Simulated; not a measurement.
Results of a calculation; reference values are marked as such.
Species: Sm I. Configuration: [Xe] 4f6 6s2. Code: a radial shooting solver on a logarithmic mesh with Libxc functionals. Model: scalar-relativistic Kohn-Sham, LDA (Slater exchange, VWN5 correlation), spin-polarised, spherical densities, point nucleus; open shells are filled with parallel spins first (spin-orbit coupling, left out, can overturn this in heavy ions).

Unscreened Slater integrals over Kohn-Sham orbitals (cm^-1). They are taken over the spin-up orbitals.

\begin{tabular}{lr}
integral & value \\ \hline
F0(6s,6s) & 46980 \\
F0(6s,4f) & 61258 \\
G3(6s,4f) & 2380.4 \\
F0(6s,5p) & 59063 \\
G1(6s,5p) & 4166.0 \\
F0(6s,5s) & 59904 \\
G0(6s,5s) & 2175.6 \\
F0(4f,4f) & 210100 \\
F2(4f,4f) & 96281 \\
F4(4f,4f) & 59749 \\
F6(4f,4f) & 42804 \\
F0(4f,5p) & 141070 \\
F2(4f,5p) & 50816 \\
G2(4f,5p) & 29438 \\
G4(4f,5p) & 22047 \\
F0(4f,5s) & 159060 \\
G3(4f,5s) & 33228 \\
F0(5p,5p) & 119810 \\
F2(5p,5p) & 64156 \\
F0(5p,5s) & 128840 \\
G1(5p,5s) & 85565 \\
F0(5s,5s) & 140780 \\
\end{tabular}

Derived for the open shells (J is the average intra-shell exchange parameter used in DFT+U). 4f: F4/F2 = 0.621, F6/F2 = 0.445, J = (286 F2 + 195 F4 + 250 F6)/6435 = 7753 cm^-1.

Run time: the calculation behind this took 0.29 s on one thread (processor not recorded).
